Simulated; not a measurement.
Results at the PBE0-D4/def2-TZVP geometry: HOMO–LUMO gap (ωB97M-V/def2-TZVPP) 9.52 eV; HOMO–LUMO gap (PBE0/def2-TZVPP) 5.68 eV; HOMO energy (B3LYP/def2-TZVPP) -6.10 eV.

(1) Which molecule gave them?
A. `C[SiH2]OB(N)F`
B. `CN1BC1F`
C. `[CH3][GeH2][TeH]`
D. `C[Te][GeH3]`

Results:

(1) C. The others give `CN1BC1F`: 11.80, 7.68, -7.58; `C[Te][GeH3]`: 9.09, 5.28, -5.85; `C[SiH2]OB(N)F`: 12.34, 8.59, -7.72.

B3LYP here is the variant with VWN-RPA as its local correlation; programs differ in this.

Wall-clock times of runs on species here: PBE0-D4/def2-TZVP vibrational analysis (3 runs), 1.7 to 9.2 min each. They ran on 2 to 4 threads of AMD EPYC or Arm Neoverse V2 (where recorded). Some shared hosts; development build.
